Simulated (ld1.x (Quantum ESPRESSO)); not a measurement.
technetium (Tc): RRKJ pseudisation with LDA (PZ), fully relativistic reference atom.

technetium (Tc), norm-conserving RRKJ (Kleinman–Bylander form), made with ld1.x (Quantum ESPRESSO) 7.5 (LDA (PZ), fully relativistic). Core [Ar] 3d10, reference 4s2 4p6 4d5 5s0 5p0 (charge +2). Waves: 4s (bound): rc 1.60 bohr; 4p (bound): rc 1.15 bohr; 4d (bound): rc 1.50 bohr. Local part: all-electron potential smoothed inside 1.00 bohr (lloc = -2). Core correction: none. rho0 = 0.01.

Open shells are filled in proportion to 2j + 1 (rel_dist='average').

All-electron outer shells of the reference configuration (LDA (PZ), scalar-relativistic, ld1.x):

| shell | level (eV) | outermost node (bohr) | outermost maximum (bohr) |
| --- | --- | --- | --- |
| 3d | -266.49 | – | 0.31 |
| 4s | -89.72 | 0.50 | 0.95 |
| 4p | -61.73 | 0.51 | 1.03 |
| 4d | -22.74 | 0.50 | 1.27 |
| 5s | -18.73 | 1.27 | 2.49 |
| 5p | -13.24 | 1.43 | 2.97 |

Task: Is a potential produced?

Result: No. ld1.x (Quantum ESPRESSO) 7.5 stopped with "compute_phi: phi has nodes before r_c": the RRKJ expansion in Bessel functions gave a pseudo-wave with a node inside its radius. Before that it printed "This function has    1 nodes for 0 < r <    1.149".

The run behind this lasted 0.12 s of wall time on one thread (processor not recorded).
